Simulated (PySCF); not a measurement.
Job file and geometry (Å, from GFN2-xTB) of an NMR shielding run on SMILES C#CBBr, C2H2BBr, PySCF, GIAO PBE0/pcSseg-1 NMR shielding, non-relativistic, gas phase; density fitting, a coarse starting grid and PySCF grid level 2 are the driver's defaults:

```
{"job": {"kind": "nmr", "xc": "PBE0", "basis": "pcSseg-1"}, "charge": 0, "multiplicity": 1}
C      1.628117    -0.166938    -0.006450
C      0.441756     0.050798     0.006773
B     -1.039812     0.280482     0.018354
Br    -2.198629    -1.174261    -0.156562
H      2.664874    -0.343869    -0.016721
H     -1.493184     1.355779     0.133033
```

Task: Write the output of this run.

Result: 
```
coarse grid: 27816 points
cycle   1  E = -2675.6320581017  dE = -7.660e-01  |g| = 7.401e-01  |ddm| = 2.480e+00
cycle   2  E = -2675.6308549935  dE =  1.203e-03  |g| = 4.710e-01  |ddm| = 6.932e-01
cycle   3  E = -2675.6526206362  dE = -2.177e-02  |g| = 2.158e-01  |ddm| = 4.411e-01
cycle   4  E = -2675.6617388479  dE = -9.118e-03  |g| = 9.200e-02  |ddm| = 1.832e-01
cycle   5  E = -2675.6638747232  dE = -2.136e-03  |g| = 1.096e-02  |ddm| = 7.182e-02
cycle   6  E = -2675.6639125458  dE = -3.782e-05  |g| = 1.440e-03  |ddm| = 1.284e-02
cycle   7  E = -2675.6639130914  dE = -5.456e-07  |g| = 7.800e-04  |ddm| = 2.871e-03
final grid: 57448 points
cycle   8  E = -2675.6639071889  dE =  1.366e-07  |g| = 1.060e-03  |ddm| = 1.784e-03
cycle   9  E = -2675.6639067413  dE =  4.476e-07  |g| = 1.669e-03  |ddm| = 2.506e-03
cycle  10  E = -2675.6639074792  dE = -7.379e-07  |g| = 3.855e-04  |ddm| = 1.506e-03
cycle  11  E = -2675.6639075170  dE = -3.783e-08  |g| = 2.597e-05  |ddm| = 2.566e-04
cycle  12  E = -2675.6639075171  dE = -1.173e-10  |g| = 1.671e-06  |ddm| = 2.096e-05
converged SCF energy = -2675.6639075171

GIAO shielding tensors (ppm)
atom      isotropic    diamagn.    paramagn.     s11        s22        s33       span
  0 C       56.892     260.357    -203.465      7.272     22.599    140.804    133.532
  1 C       89.514     256.077    -166.563    -14.789    -12.212    295.544    310.333
  2 B       39.571     192.144    -152.574    -12.088     11.092    119.708    131.796
  3 Br    1949.778    3123.039   -1173.262   1053.385   1964.228   2831.720   1778.335
  4 H       27.237      32.605      -5.368     24.686     25.187     31.838      7.152
  5 H       24.991      27.738      -2.747     22.869     23.481     28.624      5.755
```

Relativistic effects, spin–orbit coupling among them, are left out; they matter for Br and for the light atoms bonded to it.

Size and cost of the density-fitted run: 102 basis functions, 5.7 s wall time on 1 thread of an Arm Neoverse V2, shared host.
